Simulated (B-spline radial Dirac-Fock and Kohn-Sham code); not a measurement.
Binding energies of Cf²⁸⁺ at several levels of theory

System: californium as Cf²⁸⁺ in the configuration [Xe] 4f14 5d2.

The density-functional columns are spherical, spin-unpolarised Dirac-Kohn-Sham results without Breit or QED terms: −ε is minus the orbital energy of the initial state and ΔSCF the difference of two total energies. The reference in the last column comes from ΔSCF Dirac-Fock with Breit, self-energy and vacuum polarisation, finite nucleus, configuration average. All numbers are from a radial B-spline solver, in eV; a selection of levels is shown. For the 1s level of heavy atoms much of the gap between ΔSCF and the reference is the Breit and QED part, -922.2 eV here; for other levels the error of the functional can be larger.

```csv
level,LDA −ε,LDA ΔSCF,Dirac-Fock
K (1s),135788.6,136661.6,135735.4
L1 (2s),26619.8,26801.5,26818.7
L2 (2p1/2),25795.1,26031.5,25907.7
L3 (2p3/2),20534.0,20712.7,20704.7
M1 (3s),7418.5,7483.0,7555.8
M2 (3p1/2),7033.4,7102.8,7142.8
M3 (3p3/2),5798.9,5858.7,5911.7
M4 (3d3/2),5187.6,5257.7,5274.2
M5 (3d5/2),4946.3,5013.3,5036.7
N1 (4s),2498.8,2533.1,2583.9
N2 (4p1/2),2320.1,2354.6,2393.0
N3 (4p3/2),1983.3,2014.8,2054.9
N4 (4d3/2),1698.9,1730.9,1753.5
N5 (4d5/2),1637.8,1669.1,1692.3
N6 (4f5/2),1263.8,1296.7,1297.5
N7 (4f7/2),1246.7,1279.3,1281.0
O1 (5s),1095.8,1115.8,1123.3
O2 (5p1/2),1018.9,1038.6,1036.0
O3 (5p3/2),917.5,935.5,935.4
"O4,5 (5d)",787.6,804.7,802.3
```

Values without a named source are computed, but for edge energies of neutral atoms, which are taken from tables.
